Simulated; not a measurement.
Reactions of CH₃BCl₂O (`OB(Cl)CCl`).

Gas-phase electronic energies from the program, PBE0-D4/def2-TZVP geometries. CCSD(T)/CBS adds triple-zeta CCSD(T) − MP2 to the extrapolated MP2 energy (def2 sets, frozen cores). This one scheme is used for every species. Functionals use def2-TZVPP. B3LYP here is the variant with VWN-RPA as its local correlation; programs differ in this. Elements past krypton have def2 core potentials. For Te outer-core shells are correlated without core-valence functions, which leaves a few kJ/mol of doubt a bond. Each species was taken in one conformer, which may not be the lowest. Close contacts that the SMILES don't draw, and that count in the energies: Cl···Al 2.60 Å in `O[B]([AlH2])CCl`.

```
                                        reaction  CCSD(T)/CBS(def2) (kJ/mol)
`OB(Cl)CCl` + `[AlH3]` → `O[B]([AlH2])CCl` + HCl                         115
           `OB(Cl)CCl` + H–F → `FB(Cl)CCl` + H₂O                          13
               `OB(Cl)CCl` + H₂ → `ClBCCl` + H₂O                         128
            `OB(Cl)CCl` + HCl → `ClCCl` + `OBCl`                           ?
          `OB(Cl)CCl` + HCl → `OB(Cl)Cl` + `CCl`                           ?
        `OB(Cl)CCl` + H₂Te → `ClC[TeH]` + `OBCl`                          53
```

Q: Fill in the missing values. (Estimate.)

A: the program gave: `OB(Cl)CCl` + HCl → `ClCCl` + `OBCl`: +82.8 kJ/mol; `OB(Cl)CCl` + HCl → `OB(Cl)Cl` + `CCl`: -62.3 kJ/mol.

Largest T1 diagnostic: 0.013, for `O[B]([AlH2])CCl`.

Wall-clock times of runs on species here (2 to 10 atoms): PBE0-D4/def2-TZVPP single point (15 runs), 0.05 to 8.1 s each; PBE0-D4/def2-TZVP vibrational analysis (14 runs), 0.15 s to 3.5 min each. They ran on 2 to 4 threads of various AMD EPYC, Arm Neoverse and Intel Xeon processors (where recorded). Some hosts were shared with other jobs. The program was a development build.
